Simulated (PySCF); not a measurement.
Compound: ClGeH₄N.
SMILES with atom numbers: `[NH2:1][GeH2:2][Cl:3]` (hydrogens: H4, H5 on N1; H6, H7 on Ge2)

A PySCF run (density fitting, gas phase, GFN2-xTB geometry) gave HOMO -7.31 eV, LUMO 0.34 eV, dipole 3.29 D.

Question: Which of these levels was it?
A. PBE0/pcSseg-0
B. OLYP/cc-pVTZ
C. wB97X/STO-3G

Answer: A. It is PBE0/pcSseg-0. All candidates on this geometry:

| level and settings | kind | basis functions | SCF cycles | E (Eh) | HOMO (eV) | LUMO (eV) | dipole (D) |
| --- | --- | --- | --- | --- | --- | --- | --- |
| OLYP/cc-pVTZ | GGA | 163 | 12 | -2595.0694 | -5.89 | -0.37 | 2.18 |
| PBE0/pcSseg-0, grid level 4 | global hybrid | 55 | 10 | -2590.8634 | -7.31 | 0.34 | 3.29 |
| wB97X/STO-3G, grid level 1, start guess huckel | range-separated hybrid | 36 | 9 | -2564.7780 | -6.57 | 6.95 | 3.21 |

The nearest other candidate, by the summed differences of HOMO and LUMO, is OLYP/cc-pVTZ: its HOMO differs by +1.42 eV and its LUMO by -0.71 eV. Cycle counts include a coarse-grid stage where the run had one.

The values belong to the conformer `[NH2:1][GeH2:2][Cl:3]`: H–N1–Ge2–Cl3 45°, H–N1–Ge2–Cl3 180°.

Wall time of the runs with 7 atoms in the input: wB97X/STO-3G NMR shielding, 3.2 s; PBE0/pcSseg-0 indirect spin-spin coupling, 7.8 s; OLYP/cc-pVTZ indirect spin-spin coupling, 28 s. They ran on one thread of Arm Neoverse N1. This isn't a like-for-like benchmark. The hosts were shared with other jobs, which can slow a run.
